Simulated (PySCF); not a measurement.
Members of one series of related molecules.

All values: PBE0/def2-SVPD (PySCF) at PBE0-D3(BJ)/def2-SVP geometries, gas phase, one conformer each. Core orbitals are frozen in the response; Δα² is half the sum of the squared differences of the principal polarisabilities. The calculation is non-relativistic, for gallium too.

Problem. Rank by dipole moment, highest first.
A. `[CH3:1][O:2][CH2:3][Ga@@H-:4]1[O:5][CH:6]=[CH:7][CH:8]=[O+:9]1` with C1–O2–C3–Ga4 179°, O2–C3–Ga4–O5 48°, C3–Ga4–O5–C6 -93°, Ga4–O5–C6–C7 -8°, C6–C7–C8–O9 2°, C3–Ga4–O9–C8 93°
B. `[CH3:1][CH:2]([CH3:3])[O:4][Ga@H-:5]1[O:6][CH:7]=[CH:8][CH:9]=[O+:10]1` with C1–C2–O4–Ga5 -62°, C2–O4–Ga5–O6 122°, O4–Ga5–O6–C7 89°, Ga5–O6–C7–C8 9°, C7–C8–C9–O10 -2°, O4–Ga5–O10–C9 -91°
C. `[H]/[N:1]=[CH:2]/[Ga@@H-:3]1[O:4][CH:5]=[CH:6][CH:7]=[O+:8]1` with N1–C2–Ga3–O4 49°, C2–Ga3–O4–C5 -95°, Ga3–O4–C5–C6 -7°, C5–C6–C7–O8 1°, C2–Ga3–O8–C7 95°
D. `[F:1][CH2:2][Ga@@H-:3]1[O:4][CH:5]=[CH:6][CH:7]=[O+:8]1` with F1–C2–Ga3–O4 48°
E. `[Cl:1][CH2:2][Ga@@H-:3]1[O:4][CH:5]=[CH:6][CH:7]=[O+:8]1` with Cl1–C2–Ga3–O4 -73°
F. `[CH3:1][N:2]([CH3:3])[Ga@H-:4]1[O:5][CH:6]=[CH:7][CH:8]=[O+:9]1` with C1–N2–Ga4–O5 -47°, N2–Ga4–O5–C6 97°, Ga4–O5–C6–C7 6°, C6–C7–C8–O9 -2°, N2–Ga4–O9–C8 -97°

Solution. E (4.41 D), F (2.78 D), B (2.37 D), A (2.04 D), D (1.89 D), C (1.27 D).

Problem. Rank by vertical ionisation energy (ΔSCF), highest first.
A. `F[CH2][Ga@@H-]1[O]C=CC=[O+]1`
B. `[H]/N=[CH]/[Ga@@H-]1[O]C=CC=[O+]1`
C. `C[N](C)[Ga@H-]1[O]C=CC=[O+]1`
D. `C1=C[O][Ga@@H-]([CH]2CC2)[O+]=C1`

Solution. A (8.95 eV), D (8.75 eV), B (8.51 eV), C (7.56 eV).

Problem. Rank by polarisability anisotropy Δα, highest first.
A. `[H]/[N:1]=[CH:2]/[Ga@@H-:3]1[O:4][CH:5]=[CH:6][CH:7]=[O+:8]1` with N1–C2–Ga3–O4 49°, C2–Ga3–O4–C5 -95°, Ga3–O4–C5–C6 -7°, C5–C6–C7–O8 1°, C2–Ga3–O8–C7 95°
B. `[F:1][CH2:2][Ga@@H-:3]1[O:4][CH:5]=[CH:6][CH:7]=[O+:8]1` with F1–C2–Ga3–O4 48°
C. `[CH3:1][O:2][CH2:3][Ga@@H-:4]1[O:5][CH:6]=[CH:7][CH:8]=[O+:9]1` with C1–O2–C3–Ga4 179°, O2–C3–Ga4–O5 48°, C3–Ga4–O5–C6 -93°, Ga4–O5–C6–C7 -8°, C6–C7–C8–O9 2°, C3–Ga4–O9–C8 93°
D. `[Cl:1][CH2:2][Ga@@H-:3]1[O:4][CH:5]=[CH:6][CH:7]=[O+:8]1` with Cl1–C2–Ga3–O4 -73°
E. `[CH3:1][N:2]([CH3:3])[Ga@H-:4]1[O:5][CH:6]=[CH:7][CH:8]=[O+:9]1` with C1–N2–Ga4–O5 -47°, N2–Ga4–O5–C6 97°, Ga4–O5–C6–C7 6°, C6–C7–C8–O9 -2°, N2–Ga4–O9–C8 -97°

Solution. D (4.79 Å³), E (4.02 Å³), B (3.15 Å³), A (2.31 Å³), C (1.49 Å³).

All values together:

| SMILES | formula | μ (D) | HOMO (eV) | LUMO (eV) | α (Å³) | Δα (Å³) | electrons | α per electron (Å³) | ΔSCF removal energy (eV) |
| --- | --- | --- | --- | --- | --- | --- | --- | --- | --- |
| C[N](C)[Ga@H-]1[O]C=CC=[O+]1 | C5H10GaNO2 | 2.78 | -5.74 | -2.13 | 15.47 | 4.02 | 94 | 0.165 | 7.56 |
| F[CH2][Ga@@H-]1[O]C=CC=[O+]1 | C4H6FGaO2 | 1.89 | -7.17 | -2.18 | 12.14 | 3.15 | 86 | 0.141 | 8.95 |
| CC(C)[O][Ga@H-]1[O]C=CC=[O+]1 | C6H11GaO3 | 2.37 | -7.31 | -2.21 | 16.22 | 4.95 | 102 | 0.159 | – |
| C1=C[O][Ga@@H-]([CH]2CC2)[O+]=C1 | C6H9GaO2 | 2.50 | -7.08 | -2.11 | 14.92 | 2.26 | 92 | 0.162 | 8.75 |
| Cl[CH2][Ga@@H-]1[O]C=CC=[O+]1 | C4H6ClGaO2 | 4.41 | -7.24 | -2.35 | 14.05 | 4.79 | 94 | 0.150 | 8.94 |
| [H]/N=[CH]/[Ga@@H-]1[O]C=CC=[O+]1 | C4H6GaNO2 | 1.27 | -6.66 | -2.05 | 12.93 | 2.31 | 84 | 0.154 | 8.51 |
| CO[CH2][Ga@@H-]1[O]C=CC=[O+]1 | C5H9GaO3 | 2.04 | -6.99 | -1.99 | 14.66 | 1.49 | 94 | 0.156 | 8.69 |

Conformers: `[CH3:1][N:2]([CH3:3])[Ga@H-:4]1[O:5][CH:6]=[CH:7][CH:8]=[O+:9]1` with C1–N2–Ga4–O5 -47°, N2–Ga4–O5–C6 97°, Ga4–O5–C6–C7 6°, C6–C7–C8–O9 -2°, N2–Ga4–O9–C8 -97°; `[F:1][CH2:2][Ga@@H-:3]1[O:4][CH:5]=[CH:6][CH:7]=[O+:8]1` with F1–C2–Ga3–O4 48°; `[CH3:1][CH:2]([CH3:3])[O:4][Ga@H-:5]1[O:6][CH:7]=[CH:8][CH:9]=[O+:10]1` with C1–C2–O4–Ga5 -62°, C2–O4–Ga5–O6 122°, O4–Ga5–O6–C7 89°, Ga5–O6–C7–C8 9°, C7–C8–C9–O10 -2°, O4–Ga5–O10–C9 -91°; `[CH:1]1=[CH:2][O:3][Ga@@H-:4]([CH:5]2[CH2:6][CH2:7]2)[O+:8]=[CH:9]1` with O3–Ga4–C5–C6 47°; `[Cl:1][CH2:2][Ga@@H-:3]1[O:4][CH:5]=[CH:6][CH:7]=[O+:8]1` with Cl1–C2–Ga3–O4 -73°; `[H]/[N:1]=[CH:2]/[Ga@@H-:3]1[O:4][CH:5]=[CH:6][CH:7]=[O+:8]1` with N1–C2–Ga3–O4 49°, C2–Ga3–O4–C5 -95°, Ga3–O4–C5–C6 -7°, C5–C6–C7–O8 1°, C2–Ga3–O8–C7 95°; `[CH3:1][O:2][CH2:3][Ga@@H-:4]1[O:5][CH:6]=[CH:7][CH:8]=[O+:9]1` with C1–O2–C3–Ga4 179°, O2–C3–Ga4–O5 48°, C3–Ga4–O5–C6 -93°, Ga4–O5–C6–C7 -8°, C6–C7–C8–O9 2°, C3–Ga4–O9–C8 93°.

A dash marks a removal energy that wasn't run or isn't settled.

Problem. By how much does the ΔSCF value exceed −ε(HOMO) over the species that have both?

Solution. By 1.67 to 1.85 eV, 1.75 eV on average, over 6 species.

Run times: 7 timed runs behind this (TDDFT PBE0/def2-SVPD; inputs of 14 to 21 atoms) needed 5.3 to 25 min of wall time each (median 9 min), on one thread of various Arm Neoverse and Intel Xeon processors. The hosts were shared with other jobs, which can slow a run.
